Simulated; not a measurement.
C$_{4}$H$_{14}$ClNO$_{3}$Si$_{2}$ (`CO[SiH](Cl)N(C)[SiH](OC)OC`), relaxed with RKS PBE0-D4/def2-TZVP in the Gaussian-basis code of the program from a PBE-D4/def2-SVP geometry. The force threshold is 0.005 eV/Å; the program also tests the step.

The species carries charge 0 and has multiplicity 1.

Start:

```xyz
25

C     0.280    2.481    2.188
O     1.437    2.495    1.372
Si    1.991    1.140    0.566
Cl    3.622    1.859   -0.494
N     0.798    0.472   -0.509
C     0.222    1.363   -1.535
Si    0.420   -1.236   -0.438
O    -0.482   -1.506   -1.824
C    -1.007   -2.775   -2.171
O    -0.435   -1.653    0.942
C    -1.624   -1.003    1.350
H    -0.654    2.424    1.582
H     0.273    1.632    2.910
H     0.251    3.424    2.771
H     2.424    0.050    1.495
H    -0.432    2.140   -1.082
H     1.024    1.885   -2.101
H    -0.380    0.775   -2.253
H     1.622   -2.117   -0.356
H    -1.658   -2.657   -3.061
H    -1.616   -3.216   -1.350
H    -0.202   -3.501   -2.428
H    -1.501    0.104    1.395
H    -2.476   -1.222    0.667
H    -1.896   -1.360    2.365
```

(1) By how much does the energy fall, and how many steps does the optimiser take? (Estimate.)

(2) Which bonds change most? (Estimate.)

(3) Give the relaxed structure. (An estimate is asked.)

## Answers

(1) Computed: 0.20 eV, in 27 steps.

(2) The calculation gave: Si7–O8 from 1.675 to 1.637 Å; O2–Si3 from 1.671 to 1.633 Å; Si7–O10 from 1.676 to 1.639 Å; N5–Si7 from 1.750 to 1.719 Å.

(3) Computed: 
```xyz
25

C     0.546    2.327    2.292
O     1.555    2.461    1.315
Si    2.048    1.195    0.410
Cl    3.469    2.006   -0.819
N     0.781    0.490   -0.494
C     0.030    1.361   -1.407
Si    0.380   -1.173   -0.330
O    -0.286   -1.590   -1.765
C    -0.825   -2.866   -2.027
O    -0.663   -1.491    0.894
C    -1.912   -0.858    1.036
H    -0.441    2.231    1.829
H     0.713    1.457    2.937
H     0.554    3.224    2.913
H     2.655    0.133    1.239
H    -0.697    1.979   -0.871
H     0.708    2.028   -1.946
H    -0.503    0.761   -2.145
H     1.568   -1.979    0.010
H    -1.369   -2.821   -2.972
H    -1.516   -3.184   -1.239
H    -0.034   -3.617   -2.117
H    -1.799    0.224    1.165
H    -2.558   -1.036    0.169
H    -2.404   -1.262    1.923
```

Wall times of runs on this molecule (25 atoms): PBE0-D4/def2-SVP single point, 14 s; PBE0-D4/def2-TZVP relaxation, 2 min. They ran on one NVIDIA H100 GPU, with 6 threads (processor not recorded). Some GPUs were shared, so the times are rough. The program was a development build.
